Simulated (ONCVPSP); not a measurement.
# Building the ONCV potential for manganese (LDA (Perdew-Wang 92), scalar-relativistic).

The input file (ONCVPSP 4.0.1):

```
# ATOM AND REFERENCE CONFIGURATION
# atsym  z   nc   nv     iexc    psfile
  Mn 25.00    3    5  -001012      upf
#
#   n    l    f
    1    0    2.00
    2    0    2.00
    2    1    6.00
    3    0    2.00
    3    1    6.00
    3    2    5.00
    4    0    1.00
    4    1    1.00
#
# PSEUDOPOTENTIAL AND OPTIMIZATION
# lmax
    2
#
#   l,   rc,      ep,       ncon, nbas, qcut
    0    1.60    0.00    4    7    9.40
    1    1.25    0.00    3    6   11.70
    2    1.45    0.00    3    7    9.90
#
# LOCAL POTENTIAL
# lloc, lpopt,  rc(5),   dvloc0
    4    4    0.95    0.00
#
# VANDERBILT-KLEINMAN-BYLANDER PROJECTORs
# l, nproj, debl
    0    2    2.90
    1    2    1.30
    2    2    2.90
#
# MODEL CORE CHARGE
# icmod, fcfact, rcfact
    4    0.35    0.00
#
# LOG DERIVATIVE ANALYSIS
# epsh1, epsh2, depsh
   -5.00    5.00    0.04
#
# OUTPUT GRID
# rlmax, drl
    6.00    0.01
#
# TEST CONFIGURATIONS
# ncnf
    4
# nvcnf
#   n    l    f
    5
    3    0    2.00
    3    1    6.00
    3    2    5.00
    4    0    2.00
    4    1    0.00
#
    5
    3    0    2.00
    3    1    6.00
    3    2    5.00
    4    0    1.00
    4    1    0.00
#
    5
    3    0    2.00
    3    1    6.00
    3    2    5.00
    4    0    0.00
    4    1    0.00
#
    5
    3    0    2.00
    3    1    6.00
    3    2    5.00
    4    0    0.00
    4    1    2.00
#
```

Command:

```bash
oncvpsp.x < Mn.dat > Mn.out
```

The program printed (shortened: citation, most of the input echo, consistency checks and plot data are left out):

```
ONCVPSP  (Optimized Norm-Conservinng Vanderbilt PSeudopotential)
scalar-relativistic version 4.0.1

#   n    l    f        energy (Ha)
    1    0    2.00    -2.3579212E+02
    2    0    2.00    -2.7332133E+01
    2    1    6.00    -2.3200288E+01
    3    0    2.00    -3.1981414E+00
    3    1    6.00    -2.0619992E+00
    3    2    5.00    -3.1473764E-01
    4    0    1.00    -2.3084577E-01
    4    1    1.00    -8.2291753E-02

Reference configufation results
  iterations    34
  all-electron total energy (Ha)   -1.15599746D+03

Begin loop to  construct optimized pseudo wave functions
and semi-local pseudopoentials for all angular momenta

Calculating optimized projector #   1

 for l=   0

    Fraction of norm inside rc  0.974730
    Optimizing pswf for qcut=   9.41 a_B^-1,  ecut=  44.27 Ha
    Residual kinetic energy error=  4.05D-08 Ha

    Energy error per electron        Cutoff
         Ha          eV             Ha
         0.01000     0.27211        8.79
         0.00100     0.02721       22.26
         0.00010     0.00272       28.77
         0.00001     0.00027       33.85

Calculating optimized projector #   2

 for l=   0

    Fraction of norm inside rc  0.074070
    Optimizing pswf for qcut=   9.41 a_B^-1,  ecut=  44.27 Ha
    Residual kinetic energy error=  3.27D-08 Ha

    Energy error per electron        Cutoff
         Ha          eV             Ha
         0.01000     0.27211        6.41
         0.00100     0.02721       19.41
         0.00010     0.00272       27.94
         0.00001     0.00027       33.87

Calculating optimized projector #   1

 for l=   1

    Fraction of norm inside rc  0.840932
    Optimizing pswf for qcut=  11.69 a_B^-1,  ecut=  68.35 Ha
    Residual kinetic energy error=  1.10D-07 Ha

    Energy error per electron        Cutoff
         Ha          eV             Ha
         0.01000     0.27211       23.14
         0.00100     0.02721       29.57
         0.00010     0.00272       34.82
         0.00001     0.00027       39.92

Calculating optimized projector #   2

 for l=   1

    Fraction of norm inside rc  0.018388
    Optimizing pswf for qcut=  11.69 a_B^-1,  ecut=  68.35 Ha
    Residual kinetic energy error=  5.13D-09 Ha

    Energy error per electron        Cutoff
         Ha          eV             Ha
         0.01000     0.27211       13.88
         0.00100     0.02721       21.64
         0.00010     0.00272       28.32
         0.00001     0.00027       33.68

   Wellstate for l =  2  n =  5
     eigenvalue =   2.5853
     asymptotic potential =   3.0853
     half-point radius =  3.0683

Calculating optimized projector #   1

 for l=   2

    Fraction of norm inside rc  0.723400
    Optimizing pswf for qcut=   9.90 a_B^-1,  ecut=  48.98 Ha
    Residual kinetic energy error=  1.24D-05 Ha

    Energy error per electron        Cutoff
         Ha          eV             Ha
         0.01000     0.27211       33.63
         0.00100     0.02721       39.80
         0.00010     0.00272       44.56
         0.00001     0.00027       51.82

Calculating optimized projector #   2

 for l=   2

    Fraction of norm inside rc  0.109878
    Optimizing pswf for qcut=   9.90 a_B^-1,  ecut=  48.98 Ha
    Residual kinetic energy error=  8.28D-05 Ha

    Energy error per electron        Cutoff
         Ha          eV             Ha
         0.01000     0.27211       35.65
         0.00100     0.02721       42.53
         0.00010     0.00272       48.85
         0.00001     0.00027      114.78

Construct Vanderbilt / Kleinmman-Bylander projectors

B matrix Hermiticity error, ll=   0
   1   2    2.6406E-04

  Orthonormal projector coefficients  7.7976E+00  1.8805E+00

B matrix Hermiticity error, ll=   1
   1   2    1.1601E-04

  Orthonormal projector coefficients  8.8748E+00  8.5270E-01

B matrix Hermiticity error, ll=   2
   1   2   -2.3305E-04

  Orthonormal projector coefficients -6.1671E+00 -1.8825E+00

Model core correction analysis
  based on d2Exc/dn_idn_j

d2excae - all-electron derivatives

   -4.045119D-02   -3.774393D-02   -2.769672D-02   -2.607216D-03
   -1.117597D-03
   -3.774410D-02   -3.610978D-02   -2.725072D-02   -3.224971D-03
   -1.328978D-03
   -2.769711D-02   -2.725095D-02   -2.480296D-02   -8.450524D-03
   -4.089475D-03
   -2.607185D-03   -3.224797D-03   -8.448257D-03   -2.958183D-02
   -2.332175D-02
   -1.117617D-03   -1.328972D-03   -4.088490D-03   -2.331702D-02
   -2.698127D-02

d2excps - pseudofunction derivatives with no core correction

   -4.898514D-02   -4.161557D-02   -2.934446D-02   -3.383637D-03
   -1.357770D-03
   -4.161626D-02   -3.948691D-02   -3.027962D-02   -3.511327D-03
   -1.477107D-03
   -2.934487D-02   -3.027986D-02   -2.724378D-02   -8.411688D-03
   -4.136389D-03
   -3.383822D-03   -3.511171D-03   -8.409422D-03   -2.964180D-02
   -2.333647D-02
   -1.357830D-03   -1.477110D-03   -4.135406D-03   -2.333174D-02
   -2.698762D-02

rms 2nd derivative error    2.412415E-03

rmatch, rhocmatch    0.4414   33.4176

Coarse scan for minimum error
  matrix elements: rms 2nd-derivative errors (mHa)
  column index : amplitude prefactor to rhocmatch
  row index : scale prefactor to rmatch

         1.500  2.000  2.500  3.000  3.500  4.000  4.500  5.000  5.500  6.000

  1.0    1.790  1.681  1.590  1.512  1.445  1.386  1.334  1.287  1.245  1.207
  1.1    1.645  1.510  1.399  1.306  1.227  1.159  1.100  1.049  1.005  0.968
  1.2    1.485  1.323  1.193  1.087  1.001  0.931  0.877  0.835  0.805  0.786
  1.3    1.309  1.122  0.979  0.871  0.795  0.749  0.728  0.729  0.747  0.777
  1.4    1.122  0.916  0.777  0.701  0.681  0.707  0.764  0.838  0.922  1.009
  1.5    0.927  0.726  0.642  0.665  0.757  0.880  1.015  1.151  1.284  1.413
  1.6    0.740  0.604  0.664  0.828  1.022  1.218  1.408  1.588  1.758  1.919
  1.7    0.594  0.632  0.866  1.138  1.403  1.652  1.885  2.102  2.305  2.495
  1.8    0.557  0.826  1.185  1.532  1.853  2.148  2.419  2.670  2.904  3.121
  1.9    0.676  1.124  1.571  1.980  2.350  2.687  2.995  3.279  3.542  3.787

Nelder-Mead iteration
 converged in  24 steps
amplitude prefactor, scale prefactor
    0.8148    2.1557

Optimized Teter model core charge

d2excps - pseudofunction derivatives with core correction

   -4.130133D-02   -3.690212D-02   -2.698380D-02   -2.877770D-03
   -1.189175D-03
   -3.690223D-02   -3.584362D-02   -2.818785D-02   -3.230659D-03
   -1.355353D-03
   -2.698395D-02   -2.818797D-02   -2.588765D-02   -8.288676D-03
   -4.072788D-03
   -2.877751D-03   -3.230478D-03   -8.286406D-03   -2.960605D-02
   -2.332550D-02
   -1.189193D-03   -1.355344D-03   -4.071803D-03   -2.332077D-02
   -2.698316D-02

rms 2nd derivative error    5.048670E-04

Pseudoatom total energy -103.543902

Diagnostic tests using Vanderbilt-Kleinman-Bylander pseudopotentials
  1 or more projectors used as specified by nproj input data

   l    rcore       rmatch      e in        delta e   norm test  slope test

   0   1.6070064   1.6557986  -3.1981414   0.0000034   1.0001710   1.0001519
   0   1.6070064   1.6557986  -0.2308458   0.0000025   1.0000252   1.0000192

   1   1.2574780   1.2956577  -2.0619992   0.0000182   1.0000802   1.0001098
   1   1.2574780   1.2956577  -0.0822918   0.0000059   1.0002217   1.0000878

   2   1.4516166   1.4956908  -0.3147376  -0.0000499   1.0000420   0.9999586
   2   1.4516166   1.4956908   2.5852624  -0.0001121   1.0002242   1.0002242

 Testing for bound ghosts
   n   l    E NL Schr. Eq   E Basis Diag.   E Cutoff

   1   0       -3.198138       -3.198133     73.85
   2   0       -0.230843       -0.175288     73.85

   2   1       -2.061981       -2.061872     98.14
   3   1       -0.082286        0.263774     98.14

   3   2       -0.314788       -0.310754    122.49

 Testing for highly-localized positive-energy ghosts
       l    <radius>/rc     E Basis Diag.   E Cutoff

Test configuration 0

   n   l     f        eae           eps        diff
   1   0  2.0000 -235.79212256
   2   0  2.0000  -27.33213317
   2   1  6.0000  -23.20028792
   3   0  2.0000   -3.19814140   -3.19813797    3.43D-06
   3   1  6.0000   -2.06199924   -2.06198106    1.82D-05
   3   2  5.0000   -0.31473764   -0.31478751   -4.99D-05
   4   0  1.0000   -0.23084577   -0.23084330    2.48D-06
   4   1  1.0000   -0.08229175   -0.08228581    5.95D-06

    Total energies and differences
      AE_ref= -1.15599746D+03  AE_tst= -1.15599746D+03  dif=  0.00D+00
      PS_ref= -1.03543902D+02  PS_tst= -1.03543902D+02  dif=  2.84D-14
      PSP excitation error= -2.84D-14

Test configuration 1

   n   l     f        eae           eps        diff
   1   0  2.0000 -235.73234374
   2   0  2.0000  -27.27534126
   2   1  6.0000  -23.14334828
   3   0  2.0000   -3.13866049   -3.13826312    3.97D-04
   3   1  6.0000   -2.00246028   -2.00227132    1.89D-04
   3   2  5.0000   -0.25757938   -0.25746233    1.17D-04
   4   0  2.0000   -0.19413997   -0.19415922   -1.93D-05

    Total energies and differences
      AE_ref= -1.15599746D+03  AE_tst= -1.15614163D+03  dif= -1.44D-01
      PS_ref= -1.03543902D+02  PS_tst= -1.03688093D+02  dif= -1.44D-01
      PSP excitation error=  1.92D-05

Test configuration 2

   n   l     f        eae           eps        diff
   1   0  2.0000 -236.04001575
   2   0  2.0000  -27.57635697
   2   1  6.0000  -23.44494514
   3   0  2.0000   -3.44378808   -3.44380915   -2.11D-05
   3   1  6.0000   -2.30789128   -2.30787056    2.07D-05
   3   2  5.0000   -0.55913169   -0.55932765   -1.96D-04
   4   0  1.0000   -0.44699942   -0.44695834    4.11D-05

    Total energies and differences
      AE_ref= -1.15599746D+03  AE_tst= -1.15582387D+03  dif=  1.74D-01
      PS_ref= -1.03543902D+02  PS_tst= -1.03370313D+02  dif=  1.74D-01
      PSP excitation error= -1.86D-06

Test configuration 3

   n   l     f        eae           eps        diff
   1   0  2.0000 -236.39862315
   2   0  2.0000  -27.92476866
   2   1  6.0000  -23.79424140
   3   0  2.0000   -3.79666700   -3.79760760   -9.41D-04
   3   1  6.0000   -2.66079111   -2.66120876   -4.18D-04
   3   2  5.0000   -0.90482922   -0.90557940   -7.50D-04

    Total energies and differences
      AE_ref= -1.15599746D+03  AE_tst= -1.15524066D+03  dif=  7.57D-01
      PS_ref= -1.03543902D+02  PS_tst= -1.02787144D+02  dif=  7.57D-01
      PSP excitation error=  3.73D-05

Test configuration 4

   n   l     f        eae           eps        diff
   1   0  2.0000 -235.84434305
   2   0  2.0000  -27.38166817
   2   1  6.0000  -23.24991041
   3   0  2.0000   -3.25024981   -3.25073281   -4.83D-04
   3   1  6.0000   -2.11408492   -2.11429963   -2.15D-04
   3   2  5.0000   -0.36432192   -0.36456465   -2.43D-04
   4   1  2.0000   -0.10396791   -0.10395517    1.27D-05

    Total energies and differences
      AE_ref= -1.15599746D+03  AE_tst= -1.15584476D+03  dif=  1.53D-01
      PS_ref= -1.03543902D+02  PS_tst= -1.03391194D+02  dif=  1.53D-01
      PSP excitation error= -1.19D-05
```

The run took about 9.4 s on one core of a shared server CPU.
